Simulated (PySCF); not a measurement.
Ranking problems on computed properties.

Species are written as SMILES; each is one conformer at its optimised geometry, gas phase, non-relativistic unless stated. Electronic properties by PySCF.

The conformers computed, where there is a choice (atom-mapped SMILES and torsion angles):
- `[CH:1]#[C:2][CH2:3]/[C:4]([CH:5][F:6])=[CH:7]\[CH3:8]`: C2–C3–C4–C5 -110°, C3–C4–C5–F6 -1°
- `[CH3:1][O:2][C:3]1=[CH:4][CH:5][C@@H:6]([SH:7])[S:8]1`: C1–O2–C3–C4 180°, H–S7–C6–C5 50°
- `[CH3:1][Si:2]([NH2:3])[NH2:4]`: H–N3–Si2–C1 75°, H–N3–Si2–C1 -62°, H–N4–Si2–C1 55°, H–N4–Si2–C1 -169°
- `[F:1][CH2:2][C:3]([S-:4])[CH2:5][C:6]([F:7])([F:8])[F:9]`: F1–C2–C3–S4 107°, C2–C3–C5–C6 -81°, C3–C5–C6–F7 -59°
- `[H]/[N:1]=[C:2]/[c:3]1[cH:4][cH:5][c:6]([F:7])[o:8]1`: N1–C2–C3–C4 84°

The conformers of `F[C@H]1[C]2C[C@H]3[C@@H]1C[C@@H]23` [doublet state] aren't listed.

Problem. Rank by smallest rotational constant, highest first (GFN2-xTB).
A. `[CH2-][C]1CC1` [radical]
B. `[CH2+][C]1CC1` [radical]
C. `C#CC/C([CH]F)=C\C` [radical]
D. `COC1=C[CH][C@@H](S)S1` [radical]
E. `C[Si](N)N` [radical]

Solution. A (5.709 GHz), B (5.465 GHz), E (3.412 GHz), C (1.080 GHz), D (0.801 GHz).

Problem. Rank by isotropic g value, lowest first (unrestricted B3LYP/pcH-1, mean-field spin–orbit at GFN2-xTB geometries).
A. `C#CC/C([CH]F)=C\C` [radical]
B. `F[C@H]1[C]2C[C@H]3[C@@H]1C[C@@H]23` [radical]
C. `N(/[H])=[C]\c1oc(F)cc1` [radical]
D. `FC[C]([S-])CC(F)(F)F` [radical]
E. `[CH2+][C]1CC1` [radical]
F. `C1=CCC(F)=[C][C@@H]1C` [radical]
G. `C[Si](N)N` [radical]

Solution. C (2.00193), F (2.00204), G (2.00226), B (2.00261), E (2.00292), A (2.00332), D (2.01029).

Problem. Give the two extremes of that set as shifts from the free-electron value 2.002319.

Solution. `[H]/N=[C]/c1ccc(F)o1` [doublet state]: -390 ppm; `FC[C]([S-])CC(F)(F)F` [charge -1 and doublet state]: +7970 ppm.

Run times: 9 timed runs behind this (inputs of 10 to 16 atoms) took 13 s to 1.8 min of wall time each (median 58 s), on one thread of Arm Neoverse V1 or Arm Neoverse V2. The hosts were shared with other jobs, which can slow a run.
